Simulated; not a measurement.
Consider the formal exchange of groups at the Al–C bond: `[SiH3]O[CH2][AlH][Cl]` + silanol → `O[SiH2][AlH][Cl]` + `CO[SiH3]`.

Gas-phase electronic energies from the program, PBE0-D4/def2-TZVP geometries. CCSD(T)/CBS is the MP2 limit (def2-TZVPP, def2-QZVPP) plus CCSD(T) − MP2 in def2-TZVPP, frozen cores. DFT in def2-TZVPP. Each species was taken in one conformer, which may not be the lowest.

Task: Is it downhill or uphill in electronic energy at CCSD(T)/CBS, and by how much? (An estimate is asked.)

Result: The calculation gave: Downhill: ΔE = -4.1 kJ/mol.

Task: What do these levels give: PBE0-D4, HF/def2-TZVPP, MP2/def2-TZVPP, CCSD/def2-TZVPP, HF/def2-QZVPP, SCS-MP2/def2-QZVPP? (Estimate.)

Result: The calculation gave: PBE0-D4 -11.8, HF/def2-TZVPP -19.4, MP2/def2-TZVPP 2.4, CCSD/def2-TZVPP -6.6, HF/def2-QZVPP -18.6, SCS-MP2/def2-QZVPP -0.6 kJ/mol.

Largest T1 diagnostic among the species: 0.011.

The D4 term adds +4.8 kJ/mol with B3LYP and +2.6 kJ/mol with PBE0; it sums over pairs of atoms, weighted by their polarisabilities, and B3LYP, whose exchange is more repulsive, gets the larger term. In def2-TZVPP, CCSD(T) changes the Hartree–Fock value by +15.5 kJ/mol (the triples alone add +2.7 kJ/mol) and MP2 changes it by +21.8 kJ/mol.

B3LYP here is the variant with VWN-RPA as its local correlation; programs differ in this.

Wall-clock times of runs on species here (6 to 11 atoms): PBE0-D4/def2-TZVPP single point (4 runs), 1 to 4 s each on 2 to 4 threads; PBE0-D4/def2-TZVP vibrational analysis (3 runs), 22 s to 2.4 min each on 2 threads. They ran on Arm Neoverse V1 or Arm Neoverse V2 (where recorded). Some hosts were shared, so the times are rough. The program was a development build.
